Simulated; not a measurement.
Results of a calculation; reference values are marked as such.
Exchange energies: the exact (Fock) value of the Kohn-Sham orbitals and density-functional approximations, in hartree. Species: Si2+ [Ne] 3s2; Ra+ [Rn] 7s1; Si3+ [Ne] 3s1; Ac3+ [Rn]. Code: a radial shooting solver on a logarithmic mesh with Libxc functionals. Model: non-relativistic Kohn-Sham, exchange-only B88, spin-polarised, spherical densities, point nucleus. Every spin shell is full or empty, so the densities are truly spherical. Functionals are evaluated on that one density, not self-consistently.

| functional | Si2+ | Ra+ | Si3+ | Ac3+ |
|---|---|---|---|---|
| exact | -19.7370 | -401.182 | -19.4750 | -407.900 |
| LDA | -18.095 | -386.39 | -17.834 | -392.90 |
| B88 | -19.755 | -401.26 | -19.478 | -407.97 |
| revPBE | -19.740 | -399.98 | -19.461 | -406.66 |
| PW86 | -19.875 | -399.34 | -19.586 | -405.99 |
| OPTX | -19.744 | -409.01 | -19.477 | -415.91 |
| SOGGA | -19.025 | -394.05 | -18.753 | -400.65 |
| G96 | -19.765 | -402.90 | -19.497 | -409.64 |
| EV93 | -20.059 | -398.84 | -19.773 | -405.50 |
| APBE | -19.884 | -401.93 | -19.596 | -408.63 |
| SCAN | -19.793 | -401.20 | -19.534 | -407.91 |
| TASK | -19.137 | -394.00 | -18.936 | -400.65 |

Time and hardware: 4 timed runs behind this needed 0.17 to 0.47 s of wall time each, on one thread (processor not recorded).
